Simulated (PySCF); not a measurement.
Cards and structures have been mixed up. Pair them.

Structures:
1. `O([Si@@](C#C)([SiH3])O[SiH2]C)C`
2. `CS[Si@H]1C=CC1=O`
3. `O=CC1(F)CCOCC1`

Card P (geometry GFN2-xTB):
* Rotational constants A, B, C: 2.831, 1.332, 1.178 GHz
* Static isotropic polarisability (CAM-B3LYP/def2-SVPD): 93.7 au
* 13C chemical shifts (computed TMS as zero) by class (GIAO PBE0/pcSseg-1): 225.1 (1 C), 196.8 (1 C), 175.4 (1 C), 13.2 (1 C) ppm
* Isotropic shieldings of nuclei other than C and H, by class (GIAO PBE0/pcSseg-1): -435 (1 O), 322 (1 Si), 662 (1 S) ppm
* Dipole moment (CAM-B3LYP/def2-SVPD): 3.06 D

Card Q (geometry GFN2-xTB):
- Rotational constants A, B, C: 1.128, 0.649, 0.592 GHz
- Isotropic shieldings of nuclei other than C and H, by class (GIAO PBE0/pcSseg-1): 264 (1 O), 296 (1 O), 374 (1 Si), 390 (1 Si), 476 (1 Si) ppm
- 13C chemical shifts (computed TMS as zero) by class (GIAO PBE0/pcSseg-1): 100.0 (1 C), 91.1 (1 C), 50.4 (1 C), 0.6 (1 C) ppm
- Point group: C1
- HOMO energy (PBE0/pcSseg-1): -7.93 eV
- Dipole moment (PBE0/pcSseg-1): 1.29 D

Card R (geometry GFN2-xTB):
- Rotational constants A, B, C: 2.233, 1.508, 1.354 GHz
- Static isotropic polarisability (PBE0/def2-SVPD): 74.5 au
- HOMO energy (PBE0/def2-SVPD): -7.60 eV
- Lowest singlet excitation (TDDFT PBE0/def2-SVPD): 4.11 eV (302 nm, f = 0.000)
- Dipole moment (PBE0/def2-SVPD): 0.74 D

Species are written as SMILES; each is one conformer at its optimised geometry, gas phase, non-relativistic unless stated. Electronic properties by PySCF. NMR classes are plain means over equivalent atoms (diastereotopic ones count apart unless rotation or inversion swaps them), as if these changed places fast.

Question: Which card belongs to which structure?

Answer: P = 2, Q = 1, R = 3. What ties each card to its structure:
- 1 (card Q), C4H12O2Si3, monoisotopic mass 176.0 u, 9 heavy atoms: 4 C in 4 classes; the least shielded carbon (100.0 ppm) is a terminal alkyne carbon; an asymmetric top with C = 0.592 GHz, the lowest such constant on the cards; dipole 1.29 D.
- 2 (card P), C4H6OSSi, monoisotopic mass 130.0 u, 7 heavy atoms: 4 C in 4 classes; the least shielded carbon (225.1 ppm) is a carbonyl carbon; an asymmetric top with C = 1.178 GHz; polarisability 93.7 au for 68 electrons; dipole 3.06 D.
- 3 (card R), C6H9FO2, monoisotopic mass 132.1 u, 9 heavy atoms: an asymmetric top with C = 1.354 GHz, the highest such constant on the cards; polarisability 74.5 au for 70 electrons; dipole 0.74 D.

Wall times: TDDFT CAM-B3LYP/def2-SVPD (13 atoms), 69 s; PBE0/pcSseg-1 NMR shielding (2 runs, 13 to 21 atoms), 43 s to 2.1 min each; TDDFT PBE0/def2-SVPD (18 atoms), 1.8 min. They ran on one thread of Arm Neoverse N1. This isn't a like-for-like benchmark. The hosts were shared with other jobs.
